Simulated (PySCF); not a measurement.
Magnetic shielding above rings: a mixed set.

Probes without a nucleus sit at each ring's centroid and 1 Å off its mean plane on both sides; NICS is minus the shielding there, NICSzz its component along the normal. Level: GIAO PBE0/pcSseg-1 (PySCF, non-relativistic, gas phase) on the GFN2-xTB geometries, one conformer each. Atom numbers follow the mapped SMILES.

Question: Order these rings by mean NICS(1)zz, lowest (most negative) first (ppm).
A. ring C3–C4–C5–C6–C7–C10 in `[CH2:1]=[N:2][c:3]1[cH:4][cH:5][cH:6][c:7]([C:8]#[N:9])[cH:10]1`
B. ring C4–C5–C6–C7–S8 in `[O:1]=[C:2]([O-:3])[c:4]1[cH:5][cH:6][cH:7][s:8]1` (charge -1)
C. ring C3–C7–C10 in `[N:1]#[C:2][C@@:3]12[CH2:4][CH:5]=[CH:6][C@:7]1([C:8]#[N:9])[CH2:10]2`
D. ring C3–C4–C5–C6–Si7 in `[CH3:1][CH2:2][C@H:3]1[CH2:4][CH2:5][CH2:6][SiH2:7]1`
E. ring C6–C7–C8 in `[F:1][C:2]([F:3])([F:4])[CH:5]=[C:6]1[CH:7]=[CH:8]1`

Answer: A (-26.6), B (-25.4), C (-21.0), E (-14.4), D (-1.8).

```tsv
SMILES	ring	NICS(0)	NICS(1)	NICS(1)zz	HOMA	rms pucker (Å)	ring atoms with four or more neighbours
C=Nc1cccc(C#N)c1	6-membered carbocycle; formal bonds all aromatic	-9.0	-10.8	-26.6	0.99	0.01	0
O=C([O-])c1cccs1	5-membered ring with S; formal bonds all aromatic	-12.1	-11.1	-25.4	0.79	0.00	0
N#C[C@@]12CC=C[C@]1(C#N)C2	3-membered carbocycle; formal bonds all single	-43.1	-8.6	-21.0	–	0.00	3
FC(F)(F)C=C1C=C1	3-membered carbocycle; formal bonds 1 double, 2 single	-23.9	-8.9	-14.4	0.22	0.00	0
CC[C@H]1CCC[SiH2]1	5-membered ring with Si; formal bonds all single	-4.6	-3.9	-1.8	–	0.20	5
```

NICS(0) gives another order. The isotropic NICS(1) gives another order. HOMA uses Krygowski's 1993 parameters; it is left out where a ring has a four-coordinate atom, a triple bond, no multiple bond or a kind of bond without parameters. NICS(1) and NICS(1)zz are means over the two faces.

Time and hardware: 5 timed runs behind this (PBE0/pcSseg-1 NMR shielding; inputs of 11 to 21 atoms) needed 19 to 43 s of wall time each (median 26 s), on one thread of various Arm Neoverse and Intel Xeon processors (where recorded). Some hosts were shared with other jobs, which can slow a run.
